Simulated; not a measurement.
Reactions of `BC=C[SiH3]`.

Gas-phase electronic energies from the program, PBE0-D4/def2-TZVP geometries. CCSD(T)/CBS is the MP2 limit (def2-TZVPP, def2-QZVPP) plus CCSD(T) − MP2 in def2-TZVPP, frozen cores. This one scheme is used for every species, atoms too. Double bonds are as drawn, so ΔE can hold a change between cis and trans. DFT in def2-TZVPP. No spin–orbit coupling; open shells (•) take unrestricted orbitals. Spin–orbit coupling would lower the free atoms: a little for B, C, Si. Elements past krypton have def2 core potentials. Bonds to Ge, I, Mg are less sure, by a few kJ/mol each and by 10 to 20 or more in all where they break to atoms, as the def2 sets lack core-valence functions. Scalar relativity is left out up to krypton. Each species was taken in one conformer, which may not be the lowest.

| reaction | CCSD(T)/CBS(def2) (eV) |
| --- | --- |
| `B/C=C/[SiH3]` + `NC(N)O` → `NC(O)N[SiH3]` + `BC=C` | -0.52 |
| `B/C=C/[SiH3]` + H₂ → `BC=C` + SiH₄ | -0.25 |
| `B/C=C/[SiH3]` + `B1N[SiH2]1` → `BN1B[SiH2]1` + `C=C[SiH3]` | -0.70 |
| `B/C=C/[SiH3]` → `BC=C` + `[SiH2]` | 2.40 |
| `B/C=C/[SiH3]` + `[AlH2][BH]O[SiH3]` → `[AlH2][B]([SiH3])O[SiH3]` + `BC=C` | 0.10 |
| `B/C=C/[SiH3]` + `O[SiH2][GeH2][F]` → `BO[SiH2][GeH2][F]` + `C=C[SiH3]` | ? |
| `B/C=C/[SiH3]` + `BN=C` → `BC=NB` + `C=C[SiH3]` | 0.16 |
| `B/C=C/[SiH3]` + HI → `[SiH3]I` + `BC=C` | ? |
| `B/C=C/[SiH3]` + `[OH][Mg][Cl]` → `[SiH3][O][Mg][Cl]` + `BC=C` | ? |
| `B/C=C/[SiH3]` → B• + 2 C• + 7 H• + Si• | 41.03 |

Task: Fill in the missing values. (An estimate is asked.)

Result: the program gave: `B/C=C/[SiH3]` + `O[SiH2][GeH2][F]` → `BO[SiH2][GeH2][F]` + `C=C[SiH3]`: -1.18 eV; `B/C=C/[SiH3]` + HI → `[SiH3]I` + `BC=C`: -0.93 eV; `B/C=C/[SiH3]` + `[OH][Mg][Cl]` → `[SiH3][O][Mg][Cl]` + `BC=C`: -1.30 eV.

Largest T1 diagnostic: 0.017, for `BC=NB`.

Wall-clock times of runs on species here (2 to 13 atoms): PBE0-D4/def2-TZVPP single point (20 runs), 0.05 to 5.5 s each; PBE0-D4/def2-TZVP relaxation (20 runs), 0.15 s to 2.6 min each; MP2/def2-QZVPP single point (15 runs), 6.5 to 35 s each; PBE0-D4/def2-TZVP vibrational analysis (18 runs), 0.15 s to 3.2 min each. They ran on 2 to 4 threads of various AMD EPYC, Arm Neoverse and Intel Xeon processors (where recorded). Some hosts were shared with other jobs. The program was a development build.
